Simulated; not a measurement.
Calculated with an electronic-structure code (gas phase, PBE0-D4/def2-TZVP geometries, no zero-point term in ΔE). CCSD(T)/CBS adds triple-zeta CCSD(T) − MP2 to the extrapolated MP2 energy (def2 sets, frozen cores). DFT in def2-TZVPP. B3LYP here is the variant with VWN-RPA as its local correlation; programs differ in this. def2 core potentials past Kr. For Te outer-core shells are correlated without core-valence functions, which leaves a few kJ/mol of doubt a bond. Scalar relativity is left out up to krypton. One conformer a species, not always the lowest.

Consider the redistribution: `[CH3][Al]([CH3])[TeH]` + `B[CH2][Zn][CH3]` → `[CH3][Zn][TeH]` + `B[CH2][Al]([CH3])[CH3]`.

`[CH3][Al]([CH3])[TeH]`:

Z-matrix (Å, degrees):
```
C
Al 1 1.950
H 1 1.095 2 110.7
H 1 1.095 2 110.3 3 -117.9
H 1 1.092 2 113.0 3 121.4
C 2 1.951 1 123.5 3 52.8
Te 2 2.542 1 119.9 3 -127.4
H 6 1.092 2 113.1 1 177.7
H 6 1.095 2 110.6 1 56.5
H 6 1.095 2 110.5 1 -61.4
H 7 1.657 2 91.7 1 0.5
```

`B[CH2][Zn][CH3]`:

```xyz
11

B     0.709    1.808    0.727
C     0.443    0.577    1.536
Zn   -0.159   -0.455   -0.072
C    -0.768   -1.583   -1.526
H    -0.167    2.605    0.510
H     1.772    1.975    0.189
H     1.273   -0.031    1.903
H    -0.434    0.524    2.185
H     0.064   -1.847   -2.183
H    -1.522   -1.065   -2.123
H    -1.210   -2.508   -1.148
```

`[CH3][Zn][TeH]`:

```xyz
7

C     1.046    0.783    0.494
Zn   -0.538   -0.276    0.110
Te   -2.571   -1.634   -0.378
H     1.655    0.299    1.260
H     1.651    0.895   -0.409
H     0.765    1.777    0.847
H    -2.008   -1.844   -1.924
```

`B[CH2][Al]([CH3])[CH3]`:

Z-matrix (Å, degrees):
```
C
Al 1 2.003
B 1 1.502 2 100.8
H 1 1.093 2 102.2 3 122.2
H 1 1.095 2 100.8 3 -121.1
C 2 1.949 1 119.2 3 83.4
C 2 1.950 1 117.6 3 -100.0
H 3 1.202 1 120.9 2 -85.7
H 3 1.202 1 120.8 2 88.1
H 6 1.093 2 113.0 1 11.9
H 6 1.097 2 109.6 1 -107.4
H 6 1.094 2 112.2 1 134.7
H 7 1.097 2 110.4 1 -74.3
H 7 1.093 2 112.9 1 166.0
H 7 1.094 2 111.5 1 43.8
```

| level | ΔE (kJ/mol) |
| --- | --- |
| PBE-D4 | -1.8 |
| ωB97M-V | -7.6 |
| PBE0 | -4.5 |
| B3LYP | -8.5 |
| HF/def2-TZVPP | -17.9 |
| SCS-MP2/def2-TZVPP | 4.0 |
| CCSD(T)/def2-TZVPP | 3.4 |
| MP2/CBS(def2) | -0.1 |

Question: What does CCSD(T)/CBS give? (Best estimate.)

Answer: Computed: -3.5 kJ/mol. The listed levels differ from it by 1.7, -4.1, -1.0, -5.0, -14.4, 7.5, 6.9, 3.4 kJ/mol.

Largest T1 diagnostic among the species: 0.013.

In def2-TZVPP, CCSD(T) changes the Hartree–Fock value by +21.4 kJ/mol (the triples alone add +3.3 kJ/mol) and MP2 by +24.7 kJ/mol.

Wall-clock times of runs on species here (7 to 15 atoms): PBE0-D4/def2-TZVPP single point (4 runs), 1.8 to 4.1 s each; PBE-D4/def2-TZVPP single point (4 runs), 1.6 to 3.6 s each; B97M-V/def2-TZVPP single point (2 runs), 5.5 to 9.5 s each; PBE0-D4/def2-TZVP relaxation (4 runs), 11 s to 1.9 min each; PBE0-D4/def2-TZVP vibrational analysis (2 runs), 60 s to 2.5 min each; CCSD(T)/def2-TZVPP single point (2 runs), 3 to 16 min each. They ran on 4 threads of various Arm Neoverse and Intel Xeon processors. The hosts were shared, so the times are rough. The program was a development build.
